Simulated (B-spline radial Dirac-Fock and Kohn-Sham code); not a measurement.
In the model described below, an N5 (4d5/2) vacancy in Ac⁶⁺, configuration [Xe] 4f14 5d10 6s2 6p3, lives for 0.12 fs, which corresponds to a natural width of 5.47 eV. Out of 1000 such holes, about 0.47 decay by emitting a photon, 885 by a Coster-Kronig transition that moves the hole within the N shell, and the rest by ordinary Auger emission. The strongest X-ray line is N5-N7 at 337.3 eV, with 76 % of the radiative rate. The strongest electron group is N5-N7O5 near 163 eV, with 24 % of the non-radiative rate. The Coster-Kronig yields by final subshell (the deeper hole where both stay in the shell) are N6 0.171, N7 0.715. Independent-particle models tend to overestimate Coster-Kronig rates.

Method: a relativistic independent-particle model: LDA orbitals of the hole state, radiative multipoles to third order, Auger rates from the Coulomb interaction with a continuum orbital, Dirac-Fock energies. Computed with an atomic code on a B-spline grid.
